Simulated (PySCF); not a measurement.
Several species in one continuum solvent.

All values: wB97X-D/pcSseg-2 (PySCF, non-relativistic), each on one gas-phase PBE0-D3(BJ)/def2-TZVP geometry that isn't relaxed in the solvent. The solvent is an IEF-PCM continuum (Bondi radii, 1.10 Å for H, scaled by 1.2). Only the electrostatic response of the medium enters.

Question: Order them by E(solvent) − E(gas) in chloroform (ε = 4.711), most negative first (kcal/mol).
A. `C1CNC1` (azetidine)
B. `CNB(C)C`
C. `[CH2:1]=[CH:2][CH2:3][NH2:4]` with C1–C2–C3–N4 -126°, C2–C3–N4–H -175° and 66°

Answer: C (-3.3), A (-2.4), B (-1.5).

```csv
SMILES,charge,ΔE (kcal/mol),polarisation term (kcal/mol),HOMO shift (eV),dipole gas (D),dipole solvent (D),atoms
C=CCN,0,-3.3,-3.6,-0.01,1.31,1.62,11
C1CNC1,0,-2.4,-2.7,-0.06,1.31,1.64,11
CNB(C)C,0,-1.5,-1.6,+0.10,1.33,1.61,15
```

The polarisation term is half the interaction of the solute with the induced surface charges.

wB97X-D is run here without its empirical dispersion term; that term would change no orbital, density or response property at a fixed geometry.

Run times: 6 timed runs behind this (wB97X-D/pcSseg-2 NMR shielding; inputs of 11 to 15 atoms) needed 19 to 66 s of wall time each (median 41 s), on one thread of various AMD EPYC and Arm Neoverse processors. The hosts were shared with other jobs.
